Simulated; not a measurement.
Q: Charge is removed step by step from the 7s down level of neutral copernicium, starting from [Rn] 5f14 6d10 7s(up 1, down 1). Code: a radial shooting solver on a logarithmic mesh with Libxc functionals. Model: scalar-relativistic Kohn-Sham, r2SCAN, spin-polarised, spherical densities, finite nucleus; meta-GGA in the generalised Kohn-Sham scheme; Fermi nuclear charge, rms radius 6.07 fm (estimated from 0.836 A^(1/3) + 0.57 fm). At the starting occupation the eigenvalue is -9.613 eV. Estimate the energy to remove one whole electron from this level, the eigenvalue at the end, and how far E(n) bends from a straight line.

A: Delta-SCF 13.328 eV; final eigenvalue -17.136 eV; the deviation from the straight line is -0.940 eV at 0.5 electron removed, the largest on the grid computed. Slater's transition state (half an electron removed) gives 13.321 eV. Integrating minus the eigenvalue over the occupation (Janak's theorem) gives 13.339 eV. In this scalar-relativistic scheme the density is built from large components alone, so the theorem holds only approximately. The mean slope of the eigenvalue, de/dn, is 7.52 eV per electron.

Run times: 5 timed runs behind this took 0.24 to 0.26 s of wall time each (median 0.25 s), on one thread (processor not recorded).
